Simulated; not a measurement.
A set of 12 reactions (group exchange), with CCSD(T)/CBS values in kJ/mol:

| reaction | ΔE |
| --- | --- |
| `[OH][InH][ZnH]` + `CCCF` → `[OH][InH][F]` + `CC[CH2][ZnH]` | -41.7 |
| `[OH][Ga]([OH])[SeH]` + `O[SiH2][SiH3]` → `O[SiH]([SiH3])[SeH]` + `[OH][GaH][OH]` | 20.1 |
| `BOC[SiH](F)F` + `[SiH3]Cl` → `BOC[SiH2]Cl` + `F[SiH2]F` | -0.6 |
| `[SiH3]B(Cl)[SeH]` + `Cl[SiH](Cl)Cl` → `Cl[Si](Cl)(Cl)[SeH]` + `[SiH3]BCl` | 29.2 |
| `F[SiH]([SeH])O[SiH3]` + `N=C[SiH3]` → `N=C[SiH2][SeH]` + `F[SiH2]O[SiH3]` | -0.4 |
| `[SiH3][SiH2]CCl` + `C=C[SiH3]` → `[SiH3]/C=C\CCl` + `[SiH3][SiH3]` | 18.3 |
| `F[SiH]([SiH3])[CH2][AlH2]` + `C1[SiH2]S1` → `[SiH3]C1[SiH2]S1` + `F[SiH2][CH2][AlH2]` | -14.0 |
| `FBO[SiH2][SiH3]` + `[AlH]1[SiH2][S]1` → `[SiH3][SiH]1[AlH][S]1` + `FBO[SiH3]` | -16.6 |
| `N#[C][In]([F])[F]` + `CCCCOC` → `C[CH2][In]([F])[F]` + `COCCC#N` | -2.0 |
| `O[B]([AlH2])CCl` + `C1CO1` → `ClCC1CO1` + `O[BH][AlH2]` | 48.9 |
| `BS[Si](N)(O)F` + CH₃OH → `N[SiH](O)F` + `BSCO` | 86.5 |
| `CC(C)[TeH]` + `CC[SiH3]` → `CC([SiH3])[TeH]` + `CCC` | -2.8 |

Calculated with an electronic-structure code (gas phase, PBE0-D4/def2-TZVP geometries, no zero-point term in ΔE). CCSD(T)/CBS adds triple-zeta CCSD(T) − MP2 to the extrapolated MP2 energy (def2 sets, frozen cores). This one scheme is used for every species. DFT in def2-TZVPP. B3LYP here is the variant with VWN-RPA as its local correlation; programs differ in this. def2 core potentials past Kr. For Ga, In, Se, Te outer-core shells are correlated without core-valence functions, which leaves a few kJ/mol of doubt a bond. Scalar relativity is left out up to krypton. Each species was taken in one conformer, which may not be the lowest. Close contacts that the SMILES don't draw, and that count in the energies: Cl···Al 2.60 Å in `O[B]([AlH2])CCl`.

Q: Give the mean, mean absolute and largest difference (level minus CCSD(T)/CBS, kJ/mol) for: PBE-D4, r2SCAN-D4, PBE0-D4, B3LYP-D4, ωB97M-V, B2PLYP, r2SCAN, HF/def2-TZVPP, MP2/def2-TZVPP, SCS-MP2/def2-TZVPP, CCSD/def2-TZVPP, CCSD(T)/def2-TZVPP, SCS-MP2/def2-QZVPP, MP2/CBS(def2). (Estimate.)

A: The calculation gave: 
```json
{"level": "PBE-D4", "mean": "1.5", "mean absolute": "6.7", "largest": "24.9"}
{"level": "r2SCAN-D4", "mean": "1.8", "mean absolute": "4.0", "largest": "13.8"}
{"level": "PBE0-D4", "mean": "2.4", "mean absolute": "5.2", "largest": "18.5"}
{"level": "B3LYP-D4", "mean": "0.4", "mean absolute": "3.6", "largest": "13.1"}
{"level": "ωB97M-V", "mean": "1.6", "mean absolute": "2.7", "largest": "9.4"}
{"level": "B2PLYP", "mean": "-0.3", "mean absolute": "3.0", "largest": "7.1"}
{"level": "r2SCAN", "mean": "1.8", "mean absolute": "4.0", "largest": "13.3"}
{"level": "HF/def2-TZVPP", "mean": "2.2", "mean absolute": "10.6", "largest": "37.3"}
{"level": "MP2/def2-TZVPP", "mean": "-2.1", "mean absolute": "3.3", "largest": "-9.9"}
{"level": "SCS-MP2/def2-TZVPP", "mean": "-1.6", "mean absolute": "3.8", "largest": "-12.4"}
{"level": "CCSD/def2-TZVPP", "mean": "1.4", "mean absolute": "3.2", "largest": "8.7"}
{"level": "CCSD(T)/def2-TZVPP", "mean": "1.1", "mean absolute": "2.1", "largest": "6.1"}
{"level": "SCS-MP2/def2-QZVPP", "mean": "-2.3", "mean absolute": "3.2", "largest": "-12.7"}
{"level": "MP2/CBS(def2)", "mean": "-3.2", "mean absolute": "3.7", "largest": "-12.8"}
```

The largest T1 diagnostic in the set is 0.017, for `[OH][InH][F]` (customary mark 0.02).

CCSD(T)/CBS is a level of theory with its own doubt, and the functionals carry their triple-zeta basis error, so these figures describe this set and don't rank the functionals.

Wall times of runs on species here (5 to 18 atoms): PBE-D4/def2-TZVPP single point (48 runs), 0.55 to 4.8 s each on 2 to 4 threads, plus one NVIDIA H100 GPU for one of the runs; B3LYP-D4/def2-TZVPP single point (48 runs), 0.75 to 9.5 s each on 2 to 4 threads, plus one NVIDIA H100 GPU for one of the runs; B97M-V/def2-TZVPP single point (35 runs), 1.9 to 17 s each on 2 to 4 threads, plus one NVIDIA H100 GPU for one of the runs; CCSD(T)/def2-QZVPP single point (7 runs), 5.5 to 87 s each on 2 to 4 threads, plus one NVIDIA H100 GPU for 4 of the runs; PBE0-D4/def2-TZVP relaxation (48 runs), 2.6 s to 2.9 min each on 2 to 4 threads, plus one NVIDIA H100 GPU for 2 of the runs; PBE0-D4/def2-TZVP vibrational analysis (34 runs), 4.1 s to 3.8 min each on 2 to 4 threads, plus one NVIDIA H100 GPU for one of the runs. They ran on various AMD EPYC, Arm Neoverse and Intel Xeon processors (where recorded). Some hosts and some GPUs were shared, and the program was a development build.
